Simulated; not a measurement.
Au(NCMe)Br (C2H3AuBrN). The state is a singlet with charge 0. Geometry PBE-D4/def2-SVP, basis def2-TZVP.

```csv
atom,x (Å),y (Å),z (Å)
Au1,0.325,2.699,-0.629
N2,0.100,0.779,-0.182
C3,-0.039,-0.351,0.081
C4,-0.210,-1.753,0.408
H5,0.530,-2.369,-0.142
H6,-1.229,-2.091,0.130
H7,-0.067,-1.914,1.496
Br8,0.590,5.000,-1.162
```

```tsv
run	HOMO (eV)	LUMO (eV)
A	-5.54	-1.94
B	-6.29	-1.47
C	-6.84	-0.98
D	-5.61	-2.02
E	-6.68	-1.10
F	-8.87	1.02
```

In the def2 sets Au takes a core potential; there is no spin–orbit coupling. HSE06 is defined as in plane-wave codes, on full-range PBE exchange.

Q: The runs used HSE06, PBE, PBE0, r2SCAN0, revPBE, ωB97X-V. Estimate which is which.

A: A revPBE (0 % exact exchange); B HSE06 (range-separated); C r2SCAN0 (25 % exact exchange); D PBE (0 % exact exchange); E PBE0 (25 % exact exchange); F ωB97X-V (range-separated). Exact exchange lowers occupied and raises empty levels; among semilocal functionals meta-GGAs tend to open the gap a little, and such runs are hard to tell apart. The gap grows from 3.59 eV (PBE) to 9.88 eV (ωB97X-V).

Timing: 6 timed runs behind this (inputs of 8 atoms) took 1.9 to 8 s of wall time each (median 3.1 s), on 4 threads of Arm Neoverse V2. Among them: PBE-D4/def2-TZVP single point, 1.9 s; wB97X-V/def2-TZVP single point, 8 s. Each time covers all that its run computed. The hosts were shared, and the program was a development build.
